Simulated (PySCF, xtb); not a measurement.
In(Me)(OH)2(PH3) (CH₈InO₂P), SMILES P.[In]([CH3])([OH])[OH] (of its parts, which are bonded in the computed structure), neutral, multiplicity 1.

GFN2-xTB run with xtb 6.7.1 at its own geometry gives an orbital gap of 3.99 eV and a dipole moment of 2.68 D.

Geometry optimised at r2SCAN-D4/def2-SVP. The def2 effective core potentials stand for the cores of In; spin–orbit coupling is left out. One conformer was computed; it need not be the lowest.

**Question.** What does HF/def2-TZVP (PySCF) give? (The exact figures need the calculation; the answer reports its results.)

**Answer.** gap 12.59 eV (levels -10.56 and 2.03 eV), dipole 3.20 D.
